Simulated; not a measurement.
Reactions of CH5GaSe, SMILES `C[Se][GaH2]`.

Isolated molecules relaxed with PBE0-D4/def2-TZVP; ΔE leaves out vibrations. CCSD(T)/CBS is the MP2 limit (def2-TZVPP, def2-QZVPP) plus CCSD(T) − MP2 in def2-TZVPP, frozen cores. This one scheme is used for every species, atoms too. Functionals use def2-TZVPP. Open shells (•) are unrestricted, without spin–orbit coupling. Spin–orbit coupling would lower the free atoms: a little for C; clearly for Ga, Se. Elements past krypton have def2 core potentials. For Br, Ga, Se, Zr outer-core shells are correlated without core-valence functions, so the limit isn't a true one: a few kJ/mol of doubt a bond, and 10 to 20 or more in all where bonds break to atoms. Scalar relativity is left out up to krypton. One conformer a species, not always the lowest. Close contacts that the SMILES don't draw, and that count in the energies: Ga···O 2.18 Å in `C=C(O)[Se][GaH2]`; H···Zr 2.72 Å in `C[Se][Zr]([F])([F])[Cl]`.

```
                                                                             reaction  ωB97X-V (eV)  MP2/CBS(def2) (eV)  r2SCAN-D4 (eV)  PBE-D4 (eV)
                               `C[Se][GaH2]` + `OC1=CC1` → `COC1=CC1` + `[GaH2][SeH]`          0.24                0.37            0.28         0.32
                              `C[Se][GaH2]` + `C=C(O)SS` → `C=C(O)[Se][GaH2]` + `CSS`          0.05                0.06            0.14         0.21
                                       `C[Se][GaH2]` + NH₃ → `[NH2][GaH2]` + `C[SeH]`          0.58                0.66            0.66         0.69
                                                `C[Se][GaH2]` → C• + Ga• + 5 H• + Se•         24.82               24.89           24.86        24.86
                   `C[Se][GaH2]` + `[Cl][AlH][Cl]` → `C[Se][Al]([Cl])[Cl]` + `[GaH3]`          0.01                0.02            0.03         0.04
         `C[Se][GaH2]` + `O[Si](O)([SiH3])Br` → `CO[Si](O)([SiH3])Br` + `[GaH2][SeH]`          0.38                0.54            0.44         0.46
                                            `C[Se][GaH2]` + PH₃ → `C[Se]P` + `[GaH3]`          0.97                1.04            1.02         0.98
  `C[Se][GaH2]` + `[CH3][Al]([Cl])[O][SiH3]` → `[SiH3][O][Al]([Cl])[GaH2]` + `C[Se]C`          1.35                1.49            1.46         1.32
                                    `C[Se][GaH2]` → `[CH2]` (triplet) + `[GaH2][SeH]`          4.50                4.58            4.18         4.50
`C[Se][GaH2]` + `[F][Zr]([F])([Cl])[SeH]` → `C[Se][Zr]([F])([F])[Cl]` + `[GaH2][SeH]`         -0.02               -0.05           -0.03        -0.01
```

(1) Give the CCSD(T)/CBS values in the same order. (Estimate.)

Largest T1 diagnostic: 0.016, for `[F][Zr]([F])([Cl])[SeH]`.

Answers

(1) Computed: 0.32, 0.06, 0.64, 24.86, 0.04, 0.47, 1.05, 1.40, 4.43, -0.03 eV.

Wall-clock times of runs on species here (3 to 13 atoms): PBE-D4/def2-TZVPP single point (23 runs), 0.4 to 5 s each on 2 to 4 threads, plus one NVIDIA H100 GPU for 2 of the runs; wB97X-V/def2-TZVPP single point (23 runs), 0.96 to 18 s each on 2 to 4 threads, plus one NVIDIA H100 GPU for 2 of the runs; MP2/def2-QZVPP single point (17 runs), 4.9 to 31 s each on 2 to 4 threads, plus one NVIDIA H100 GPU for 3 of the runs; PBE0-D4/def2-TZVP vibrational analysis (19 runs), 1.9 s to 3.7 min each on 2 to 4 threads, plus one NVIDIA H100 GPU for one of the runs. They ran on various AMD EPYC, Arm Neoverse and Intel Xeon processors (where recorded). Some hosts and some GPUs were shared, so the times are rough. The program was a development build.
